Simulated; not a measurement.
A geometry relaxed with B3LYP-D3(BJ)/def2-TZVPD, charge -1, multiplicity 1:

```xyz
8

C     -1.5542    -0.0883    -0.1559
B     -0.0601     0.0692     0.2557
Al     1.9162     0.1777     0.2944
H     -1.6428    -1.1666    -0.3719
H     -2.3063     0.1334     0.6132
H     -1.8476     0.4242    -1.0827
H      2.6727     1.5774     0.5914
H      2.8216    -1.1476     0.5015
```

Q: Write the SMILES and the bond lengths and angles.

A: `C[B-][AlH2]`
Bonds (Å): C1–B2 1.558, C1–H4 1.103, C1–H5 1.098, C1–H6 1.099, B2–Al3 1.980, Al3–H7 1.619, Al3–H8 1.618. Angles (°): B2–C1–H4 103.2, B2–C1–H5 116.8, B2–C1–H6 115.6, H4–C1–H5 106.2, H4–C1–H6 105.6, H5–C1–H6 108.3, C1–B2–Al3 165.5, B2–Al3–H7 121.2, B2–Al3–H8 121.1, H7–Al3–H8 115.0.
